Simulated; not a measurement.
Someone proposes this structure and relaxes it. Zn(Et)2 (intended: SMILES C[CH2][Zn][CH2]C), positions of Zn1 and C9 exchanged.

```xyz
15

Zn    -1.7891     0.8913    -0.6072
C      1.6026    -0.8488     1.0473
C      1.6662    -2.3437     0.7306
H      1.6480    -0.7213     2.1299
H      2.4975    -0.3704     0.6457
H      1.6856    -2.5203    -0.3441
H      0.8124    -2.8742     1.1483
H      2.5711    -2.7857     1.1546
C     -0.1148     0.0293     0.2726
C     -1.5057     2.3080    -1.1085
H     -2.6199     0.9333     0.0988
H     -2.1339     0.2878    -1.4489
H     -0.7217     2.3118    -1.8649
H     -1.1966     2.9623    -0.2948
H     -2.4019     2.7406    -1.5594
```
Charge 0, spin multiplicity 1.

Question: Where does a relaxation with PBE0/def2-TZVP, restricted take it?

Answer: After 33 energy evaluations the energy has fallen by 1924.3 kJ/mol and it rearranges. Against the start: No longer counted as bonds: Zn1–H11 (1.09 → 2.52 Å), Zn1–H12 (1.09 → 2.52 Å). Newly counted as bonds: C2–C9 (2.08 → 1.53 Å), C9–H11 (2.67 → 1.10 Å), C9–H12 (2.67 → 1.10 Å). The end point (C1): very flat minimum (lowest mode 7i cm⁻¹; its symmetry is not resolved).

Final geometry:
Bonds (Å): Zn1–C9 1.956, Zn1–C10 1.946, C2–C3 1.522, C2–H4 1.096, C2–H5 1.096, C2–C9 1.529, C3–H6 1.094, C3–H7 1.094, C3–H8 1.094, C9–H11 1.098, C9–H12 1.098, C10–H13 1.093, C10–H14 1.093, C10–H15 1.093; angles (°): C9–Zn1–C10 179.9, C3–C2–H4 108.9, C3–C2–H5 108.9, C3–C2–C9 113.2, H4–C2–H5 105.5, H4–C2–C9 110.1, H5–C2–C9 110.1, C2–C3–H6 110.8, C2–C3–H7 110.8, C2–C3–H8 111.9, H6–C3–H7 107.4, H6–C3–H8 107.8, H7–C3–H8 107.8, Zn1–C9–C2 116.0, Zn1–C9–H11 108.0, Zn1–C9–H12 108.0, C2–C9–H11 109.5, C2–C9–H12 109.5, H11–C9–H12 105.3, Zn1–C10–H13 111.1, Zn1–C10–H14 111.1, Zn1–C10–H15 111.1, H13–C10–H14 107.8, H13–C10–H15 107.8, H14–C10–H15 107.8.

The intended structure (SMILES C[CH2][Zn][CH2]C) lies 21.31 kJ/mol higher at this level. Bonds are judged by distance (1.2 times the sum of covalent radii, 1.32 for bridging hydrogen, 1.5 where pieces are held stiffly; atoms across a flat four-ring of two O, N, S or halogen bridges, and doubly bridged s-block atoms, are not joined).
